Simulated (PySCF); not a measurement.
Geometries of 2 isomers of C4H5F3, from PBE0-D3(BJ)/def2-SVP geometry optimisation, gas phase (PySCF 2.14.0). One conformer each, no zero-point energy, no frequencies.

Problem. Which isomer lies lower at this level?
A.
```xyz
12
angstrom
F      1.213   -0.212    1.532
C      1.319   -0.501    0.227
F      2.388    0.153   -0.240
F      1.586   -1.809    0.129
C      0.083   -0.138   -0.527
C     -1.256   -0.276    0.131
C     -0.691    1.083   -0.138
H      0.167   -0.385   -1.589
H     -1.275   -0.621    1.168
H     -2.081   -0.638   -0.487
H     -0.327    1.657    0.718
H     -1.119    1.685   -0.943
```
B.
```xyz
12
angstrom
C     -1.552    0.432   -0.341
C     -0.145   -0.011   -0.729
C      0.610   -0.580    0.415
F      0.042   -1.630    1.022
C      1.771   -0.138    0.895
F      2.405   -0.664    1.912
F      2.420    0.886    0.386
H     -2.102    0.801   -1.218
H     -1.521    1.237    0.409
H     -2.121   -0.406    0.088
H     -0.202   -0.780   -1.521
H      0.432    0.827   -1.146
```

Solution. A. That is `FC(F)(F)C1CC1`, 21.3 kcal/mol below the other.

| SMILES | atoms numbered as above | E (Eh) | relative (kcal/mol) | relative (kJ/mol) | dipole (D) |
| --- | --- | --- | --- | --- | --- |
| FC(F)(F)C1CC1 | [F:1][C:2]([F:3])([F:4])[CH:5]1[CH2:6][CH2:7]1 | -454.15461 | 0.0 | 0.0 | 2.32 |
| CCC(F)=C(F)F | [CH3:1][CH2:2][C:3]([F:4])=[C:5]([F:6])[F:7] | -454.12072 | 21.3 | 89.0 | 1.80 |

As drawn, the lower has a three-membered ring, which the higher lacks; the higher has a C=C bond outside aromatic rings, which the lower lacks.

Time and hardware: of two timed runs behind this (PBE0-D3(BJ)/def2-SVP geometry optimisation; inputs of 12 atoms), the shorter took 66 s of wall time and the longer 95 s, on one thread of Arm Neoverse N1 (where recorded). Some hosts were shared with other jobs.
